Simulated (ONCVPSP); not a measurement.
## PBEsol ONCV dataset for antimony, scalar-relativistic all-electron reference.

The input file (ONCVPSP 4.0.1):

```
# ATOM AND REFERENCE CONFIGURATION
# atsym  z   nc   nv     iexc    psfile
  Sb 51.00    9    2  -116133      upf
#
#   n    l    f
    1    0    2.00
    2    0    2.00
    2    1    6.00
    3    0    2.00
    3    1    6.00
    3    2   10.00
    4    0    2.00
    4    1    6.00
    4    2   10.00
    5    0    1.00
    5    1    4.00
#
# PSEUDOPOTENTIAL AND OPTIMIZATION
# lmax
    1
#
#   l,   rc,      ep,       ncon, nbas, qcut
    0    1.45    0.00    4    8    5.80
    1    2.25    0.00    5    8    3.00
#
# LOCAL POTENTIAL
# lloc, lpopt,  rc(5),   dvloc0
    0    5    1.45    0.00
#
# VANDERBILT-KLEINMAN-BYLANDER PROJECTORs
# l, nproj, debl
    0    0    0.90
    1    2    1.00
#
# MODEL CORE CHARGE
# icmod, fcfact, rcfact
    0    0.00    0.00
#
# LOG DERIVATIVE ANALYSIS
# epsh1, epsh2, depsh
   -2.00    5.00    0.02
#
# OUTPUT GRID
# rlmax, drl
    6.00    0.01
#
# TEST CONFIGURATIONS
# ncnf
    4
# nvcnf
#   n    l    f
    2
    5    0    2.00
    5    1    3.00
#
    2
    5    0    2.00
    5    1    2.00
#
    2
    5    0    2.00
    5    1    1.00
#
    2
    5    0    1.00
    5    1    3.00
#
```

Command:

```bash
oncvpsp.x < Sb.dat > Sb.out
```

Resulting log (shortened: citation, most of the input echo, consistency checks and plot data are left out):

```
ONCVPSP  (Optimized Norm-Conservinng Vanderbilt PSeudopotential)
scalar-relativistic version 4.0.1

#   n    l    f        energy (Ha)
    1    0    2.00    -1.1131971E+03
    2    0    2.00    -1.6945033E+02
    2    1    6.00    -1.5215351E+02
    3    0    2.00    -3.3255614E+01
    3    1    6.00    -2.7618255E+01
    3    2   10.00    -1.9010182E+01
    4    0    2.00    -5.5155721E+00
    4    1    6.00    -3.7884090E+00
    4    2   10.00    -1.2806449E+00
    5    0    1.00    -5.0251659E-01
    5    1    4.00    -1.9932400E-01

Reference configufation results
  iterations    25
  all-electron total energy (Ha)   -6.47832899D+03

Begin loop to  construct optimized pseudo wave functions
and semi-local pseudopoentials for all angular momenta

Calculating optimized projector #   1

 for l=   0

    Fraction of norm inside rc  0.136141
    Optimizing pswf for qcut=   5.81 a_B^-1,  ecut=  16.86 Ha

optimize: ERROR ps0norm > uunorm, code will stop
```

The run stopped because the continuity conditions at rc already need more norm inside rc than the all-electron wave has, so norm conservation cannot be met.

The run took about 0.34 s on one core of a shared server CPU.
